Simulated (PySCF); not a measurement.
Ground-state electric properties of a mixed set of molecules.

All values: PBE0/def2-SVPD (PySCF) at GFN2-xTB geometries, gas phase, one conformer each. Core orbitals are frozen in the response; Δα² is half the sum of the squared differences of the principal polarisabilities.

**Question.** Rank by polarisability anisotropy Δα, lowest first.
A. 3-cyanopyridine (`N#CC1=CC=CN=C1`)
B. `[CH2:1]=[CH:2][Si@@H:3]([F:4])[N:5]=[CH2:6]` with C1–C2–Si3–F4 40°, C2–Si3–N5–C6 113°
C. `[CH2:1]=[CH:2][O:3][Si@@H:4]([Cl:5])[CH:6]([Cl:7])[Cl:8]` with C1–C2–O3–Si4 -1°, C2–O3–Si4–Cl5 170°, O3–Si4–C6–Cl7 63°
D. `[O:1]=[C:2]=[C:3]([Cl:4])[CH2:5][F:6]` with C2–C3–C5–F6 -82°
E. `[CH3:1][O:2][C:3](=[O:4])[SiH3:5]` with C1–O2–C3–O4 0°
F. `[CH2:1]=[CH:2]/[C:3]([C:4]#[N:5])=[CH:6]\[C:7]#[N:8]` with C1–C2–C3–C4 0°

**Answer.** E (3.20 Å³), D (3.74 Å³), C (5.66 Å³), B (6.06 Å³), A (8.82 Å³), F (10.76 Å³).

**Question.** Rank by HOMO–LUMO gap, highest first.
A. `N#Cc1cccnc1`
B. `COC(=O)[SiH3]`
C. `C=CO[Si@@H](Cl)C(Cl)Cl`
D. `C=C/C(C#N)=C\C#N`

**Answer.** B (7.15 eV), C (6.99 eV), A (6.08 eV), D (4.86 eV).

**Question.** Rank by mean static polarisability, highest first.
A. `C=CO[Si@@H](Cl)C(Cl)Cl`
B. `N([Si@H](F)C=C)=C`
C. `N#Cc1cccnc1`
D. `O=C=C(Cl)CF`
E. `C=C/C(C#N)=C\C#N`
F. `COC(=O)[SiH3]`

**Answer.** A (15.39 Å³), E (12.79 Å³), C (11.52 Å³), B (10.28 Å³), F (8.95 Å³), D (8.01 Å³).

All values together:

```
                SMILES     formula  μ (D)  HOMO (eV)  LUMO (eV)  α (Å³)  Δα (Å³)  electrons  α per electron (Å³)
      C=C/C(C#N)=C\C#N      C6H4N2   1.52      -8.10      -3.23   12.79    10.76         54                0.237
      C=C[Si@@H](F)N=C    C3H6FNSi   2.76      -7.28      -1.21   10.28     6.06         54                0.190
           O=C=C(Cl)CF    C3H2ClFO   1.72      -7.36      -2.49    8.01     3.74         54                0.148
C=CO[Si@@H](Cl)C(Cl)Cl  C3H5Cl3OSi   1.59      -7.46      -0.47   15.39     5.66         96                0.160
         COC(=O)[SiH3]    C2H6O2Si   1.87      -7.84      -0.69    8.95     3.20         48                0.186
           N#Cc1cccnc1      C6H4N2   3.97      -8.11      -2.03   11.52     8.82         54                0.213
```

Conformers: `[CH2:1]=[CH:2]/[C:3]([C:4]#[N:5])=[CH:6]\[C:7]#[N:8]` with C1–C2–C3–C4 0°; `[CH2:1]=[CH:2][Si@@H:3]([F:4])[N:5]=[CH2:6]` with C1–C2–Si3–F4 40°, C2–Si3–N5–C6 113°; `[O:1]=[C:2]=[C:3]([Cl:4])[CH2:5][F:6]` with C2–C3–C5–F6 -82°; `[CH2:1]=[CH:2][O:3][Si@@H:4]([Cl:5])[CH:6]([Cl:7])[Cl:8]` with C1–C2–O3–Si4 -1°, C2–O3–Si4–Cl5 170°, O3–Si4–C6–Cl7 63°; `[CH3:1][O:2][C:3](=[O:4])[SiH3:5]` with C1–O2–C3–O4 0°.

**Question.** How closely does the mean polarisability follow the number of electrons in this set?

**Answer.** The correlation coefficient is 0.80; α per electron runs from 0.148 to 0.237 Å³.

Cost: 6 timed runs behind this (TDDFT PBE0/def2-SVPD; inputs of 8 to 13 atoms) took 9.4 to 98 s of wall time each (median 29 s), on one thread of various Arm Neoverse and Intel Xeon processors (where recorded). Some hosts were shared, so the times are rough.
